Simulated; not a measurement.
Problem. The mean radii <r> (bohr) of the occupied orbitals of an atom or ion are listed with their occupations. Calculated with a radial shooting solver on a logarithmic mesh with Libxc functionals: scalar-relativistic Kohn-Sham, SCAN, spin-polarised, spherical densities, finite nucleus; meta-GGA in the generalised Kohn-Sham scheme; Fermi nuclear charge, rms radius of each element as measured or else 0.836 A^(1/3) + 0.57 fm.

| orbital | occ. | <r> |
|---|---|---|
| 1s down | 1 | 0.01200 |
| 1s up | 1 | 0.01200 |
| 2s up | 1 | 0.05028 |
| 2s down | 1 | 0.05028 |
| 2p up | 3 | 0.04808 |
| 2p down | 3 | 0.04808 |
| 3s up | 1 | 0.1297 |
| 3s down | 1 | 0.1297 |
| 3p up | 3 | 0.1358 |
| 3p down | 3 | 0.1357 |
| 3d up | 5 | 0.1241 |
| 3d down | 5 | 0.1240 |
| 4s up | 1 | 0.2737 |
| 4s down | 1 | 0.2739 |
| 4p up | 3 | 0.2952 |
| 4p down | 3 | 0.2955 |
| 4d up | 5 | 0.3005 |
| 4d down | 5 | 0.3008 |
| 4f up | 7 | 0.2828 |
| 4f down | 4 | 0.2833 |

Name the element and its charge. Open shells, if any, are filled with parallel spins first.

Solution. Z = 100, fermium, charge +43: Fm43+ in [Kr] 4d10 4f11. The 1s radius gives Z: for a bare nucleus <r> = (2 gamma + 1)/(2Z) with gamma = sqrt(1 - (Z/c)^2), 0.01184 bohr for Z = 100, and screening makes it slightly larger (0.01200 here). The occupations add up to 57, and the charge is Z minus that.

The calculation behind this took 0.22 s on one thread (processor not recorded).
